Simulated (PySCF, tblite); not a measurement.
Isomers of C6H9O3 (doublet state). Level: GFN2-xTB in tblite, geometry and Hessian alike; calculated harmonic values, unscaled, isolated species. Errors from tens to a few hundred cm⁻¹ against measured bands are possible. One conformer each. Open shells enter through the occupations alone, without spin polarisation, and single modes of such species can be off by tens of per cent.

Electronic energies: B3LYP/pcH-1 single points on the GFN2-xTB geometries (PySCF, gas phase).

```csv
SMILES,"electronic energy, lowest = 0 (kcal/mol)"
C/C=C\OC[CH]C(=O)O,11.6
[CH2]/C=C\OCCC(=O)O,0.0
O[CH]O[C@@H]1CC[C@H]2O[C@@H]12,46.9
```

Task: How do GFN2-xTB zero-point energies change the relative energies?

Result: 
```csv
SMILES,ZPE (kcal/mol),of it from modes above 1550 cm⁻¹,electronic (kcal/mol),"with ZPE, lowest = 0 (kcal/mol)",lowest mode (cm⁻¹),rings
[CH2]/C=C\OCCC(=O)O,86.7,42.1,0.0,0.0,21,0
C/C=C\OC[CH]C(=O)O,86.4,44.1,11.6,11.2,33,0
O[CH]O[C@@H]1CC[C@H]2O[C@@H]12,89.3,39.5,46.9,49.4,46,2
```

The zero-point energies span 2.9 kcal/mol, from `C/C=C\OC[CH]C(=O)O` to `O[CH]O[C@@H]1CC[C@H]2O[C@@H]12`. The order is unchanged.

Task: And how do the electronic energies of GFN2-xTB itself compare?

Result: `[CH2]/C=C\OCCC(=O)O` 0.0; `C/C=C\OC[CH]C(=O)O` 5.2; `O[CH]O[C@@H]1CC[C@H]2O[C@@H]12` 8.7 kcal/mol, lowest = 0. Against the energies above, taken from the same isomer `[CH2]/C=C\OCCC(=O)O`, the largest difference is 38.2 kcal/mol.

Wall-clock times with 18 atoms in the input: PySCF (3 runs), 91 s to 1.8 min each. They ran on one thread of various AMD EPYC and Arm Neoverse processors. The hosts were shared with other jobs.
